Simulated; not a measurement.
Removal energies from the francium ion Fr10+, [Xe] 4f14 5d(3/2: 4, 5/2: 5), by Delta-SCF beside the eigenvalue of the level emptied. Calculated with a radial shooting solver on a logarithmic mesh with Libxc functionals: Dirac Kohn-Sham, PBE, spin-unpolarised, spherical densities, finite nucleus; Fermi nuclear charge, rms radius of each element as measured or else 0.836 A^(1/3) + 0.57 fm. Sub-shells are occupied by j as written (lower j first in brackets).

\begin{tabular}{lrrr}
removed from & final configuration & Delta-SCF (eV) & -eigenvalue (eV) \\ \hline
5d5/2 & [Xe] 4f14 5d(3/2: 4, 5/2: 4) & 201.56 & 190.59 \\
5d3/2 & [Xe] 4f14 5d(3/2: 3, 5/2: 5) & 207.33 & 196.14 \\
5p3/2 & [Kr] 4d10 4f14 5s2 5p(1/2: 2, 3/2: 3) 5d(3/2: 4, 5/2: 5) & 284.50 & 272.23 \\
5p1/2 & [Kr] 4d10 4f14 5s2 5p(1/2: 1, 3/2: 4) 5d(3/2: 4, 5/2: 5) & 322.28 & 309.15 \\
\end{tabular}

Cost: 5 timed runs behind this took 0.21 s of wall time each, on one thread (processor not recorded).
